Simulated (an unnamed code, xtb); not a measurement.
One start relaxed at several levels (xtb for GFN2-xTB, else the unnamed code in def2-TZVP; the unnamed code runs restricted): Si(Me)3(OH) (intended: SMILES C[Si](C)(C)O), bond Si2-C3 stretched by 1.4 A.

```xyz
15

C     -1.8690    -0.5797    -0.3815
Si    -0.3021     0.2455     0.3322
C      2.3297    -1.7202     0.0429
C     -0.0240     1.9183    -0.5420
O     -0.4471     0.4534     1.9544
H     -1.7652    -0.7875    -1.4408
H     -2.7467     0.0501    -0.2590
H     -2.0724    -1.5225     0.1179
H      3.2133    -1.2560     0.4699
H      2.5431    -1.9462    -0.9972
H      2.1716    -2.6609     0.5604
H      0.1390     1.7901    -1.6071
H     -0.8768     2.5805    -0.4238
H      0.8455     2.4304    -0.1384
H     -1.1392     1.0044     2.3126
```
Charge 0, spin multiplicity 1.

Bonds are judged by distance (1.2 times the sum of covalent radii, 1.32 for bridging hydrogen, 1.5 where pieces are held stiffly; atoms across a flat four-ring of two O, N, S or halogen bridges, and doubly bridged s-block atoms, are not joined).

```
level     first stationary point  lowering from it (kcal/mol)  final structure  point group  C–Si bonds (Å)  O–Si bonds (Å)   C–H bonds (Å)  lowest mode (cm⁻¹)  rough cost (core-s, shared machine)
--------  ----------------------  ---------------------------  ---------------  -----------  --------------  --------------  --------------  ------------------  -----------------------------------
GFN2-xTB                 minimum                          0.0       same bonds           Cs  1.898 to 1.907           1.640  1.085 to 1.087                  79                                    -
PBE                      minimum                          0.0       same bonds           Cs  1.874 to 1.884           1.679  1.100 to 1.101                 125                                  400
PBE0                     minimum                          0.0       same bonds           Cs             ___             ___             ___                 ___                                  900
```

Question: Estimate the withheld PBE0 entries.

Answer: 
- PBE0, C–Si bonds (Å): 1.863 to 1.872
- PBE0, O–Si bonds (Å): 1.660
- PBE0, C–H bonds (Å): 1.093 to 1.094
- PBE0, lowest mode (cm⁻¹): 130
